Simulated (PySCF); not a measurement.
## SMILES C1(CN)=CC=C(C#C)S1, C7H7NS

Cartesian coordinates in Å; atom numbers follow the order of the lines, from 1:
```xyz
16

C     4.1371    0.8646    0.2648
C     3.0004    0.4807    0.1870
C     1.6734    0.0489    0.1093
C     1.1856   -1.0604   -0.5257
C    -0.2105   -1.1897   -0.4038
C    -0.7882   -0.1933    0.3262
C    -2.2478    0.0296    0.5838
N    -2.9026    0.8542   -0.4223
S     0.3933    0.9519    0.8737
H     5.1335    1.1856    0.3205
H     1.8132   -1.7532   -1.0576
H    -0.7714   -2.0006   -0.8348
H    -2.3890    0.5164    1.5523
H    -2.7595   -0.9371    0.6029
H    -2.7978    0.4358   -1.3409
H    -2.4772    1.7754   -0.4516
```

Level of theory: GIAO CAM-B3LYP/pcSseg-1 magnetisability, rotational g tensor and spin-rotation constants, non-relativistic, gas phase in PySCF 2.14.0. Geometry: GFN2-xTB.

(1) Give the nuclear spin-rotation constants along the inertial axes (H = +C I·J) beside the isotropic shieldings.

Answers

(1) Rotational constants 3.9524, 0.8156, 0.7193 GHz. A star marks the isotopologue with that one atom substituted, in its own axes.
```tsv
atom	isotope	Caa (kHz)	Cbb (kHz)	Ccc (kHz)	mean (kHz)	σ (ppm)
N8	14N	0.206	0.044	0.039	0.097	204.6
H10	1H	0.111	-0.087	-0.082	-0.019	28.7
H11	1H	-0.122	0.030	-0.076	-0.056	24.5
H12	1H	-0.135	0.030	-0.081	-0.062	25.0
H13	1H	-0.402	-0.001	-0.040	-0.148	28.0
H14	1H	-0.228	-0.013	-0.057	-0.099	27.8
H15	1H	-0.480	-0.036	-0.044	-0.187	31.0
H16	1H	-0.381	-0.030	-0.067	-0.159	30.9
C1	13C*	0.561	0.234	0.241	0.345	92.7
C2	13C*	0.019	0.286	0.263	0.189	103.5
C3	13C*	1.874	0.263	0.126	0.754	49.3
C4	13C*	1.749	0.322	0.121	0.731	40.8
C5	13C*	1.588	0.308	0.117	0.671	54.9
C6	13C*	2.002	0.353	0.140	0.831	14.1
C7	13C*	0.724	0.172	0.120	0.339	138.1
S9	33S*	1.451	0.377	0.234	0.688	224.9
```
For the geometry as given, no vibrational averaging.

The PySCF run behind this (16 atoms in its input) needed 39 s of wall time on one thread of Arm Neoverse V2, with a peak memory of 1 GiB. The host was shared with other jobs.
